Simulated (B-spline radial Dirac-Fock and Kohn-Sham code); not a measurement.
Electron-impact ionisation of Al⁺

System: Al⁺, configuration [Ne] 3s2.

Input of the calculation (task.json; shells as n, l, electrons):

```json
{"items": [{
  "Z": 13,
  "q": 1,
  "cfg": [[1, 0, 2], [2, 0, 2], [2, 1, 6], [3, 0, 2]],
  "A": 27,
  "rrms": 3.061,
  "do": "impact",
  "T": [10.0, 15.0, 20.0, 30.0, 40.0, 50.0, 70.0, 100.0, 150.0, 200.0, 300.0, 500.0, 1000.0, 2000.0, 3000.0, 5000.0, 10000.0, 15000.0, 20000.0, 30000.0, 50000.0, 100000.0, 200000.0, 300000.0, 1000000.0],
  "ie": 18.8285
}]}
```

Launch: `python xray2_run.py task.json out`

Calculated with a radial atomic solver, using the relativistic binary-encounter-Bethe (RBEB) model with Dirac-Fock orbital kinetic energies; direct ionisation only. For shells bound by less than 100 eV the term U + B of the denominator is divided by n when n is 3 or more, and by 2 for n = 1, 2 in singly charged ions. Excitation-autoionisation and multiple ionisation are left out; it is a semi-empirical estimate, least reliable for totals near the maximum.

Orbital inputs (open shells are filled statistically over j, and the NIST value is set on the highest orbital of the configuration average):

| subshell | N | B (eV) | source of B | U (eV) |
| --- | --- | --- | --- | --- |
| 1s | 2 | 1604.0 | Dirac-Fock −ε | 2171.3 |
| 2s | 2 | 142.5 | Dirac-Fock −ε | 299.1 |
| 2p1/2 | 2 | 96.13 | Dirac-Fock −ε | 270.3 |
| 2p3/2 | 4 | 95.65 | Dirac-Fock −ε | 268.2 |
| 3s | 2 | 18.83 | NIST ionisation energy | 29.78 |

```
T (eV)  total (b)  K shell (b)  L shell (b)  M shell (b)
    20   6.26e+06            –            –     6.26e+06
    30   5.00e+07            –            –     5.00e+07
    40   7.16e+07            –            –     7.16e+07
    50   8.10e+07            –            –     8.10e+07
    70   8.52e+07            –            –     8.52e+07
   100   8.09e+07            –       328000     8.05e+07
   150   7.33e+07            –     3.96e+06     6.93e+07
   200   6.64e+07            –     6.37e+06     6.00e+07
   300   5.56e+07            –     8.46e+06     4.71e+07
   500   4.23e+07            –     8.99e+06     3.33e+07
  1000   2.72e+07            –     7.43e+06     1.97e+07
  2000   1.65e+07         1950     5.15e+06     1.13e+07
  3000   1.20e+07         5630     3.95e+06     8.08e+06
  5000   8.01e+06         8460     2.75e+06     5.26e+06
 10000   4.55e+06         8800     1.62e+06     2.92e+06
 15000   3.25e+06         7870     1.17e+06     2.07e+06
 20000   2.57e+06         7000       934000     1.63e+06
 30000   1.85e+06         5740       678000     1.17e+06
 50000   1.24e+06         4310       458000       775000
100000     750000         2900       280000       467000
200000     496000         2050       187000       307000
300000     412000         1750       156000       254000
 1e+06     316000         1450       121000       194000
```

On this grid the total peaks at 70 eV with 0.852 × 10⁻¹⁶ cm², about 3.7 times the lowest threshold.
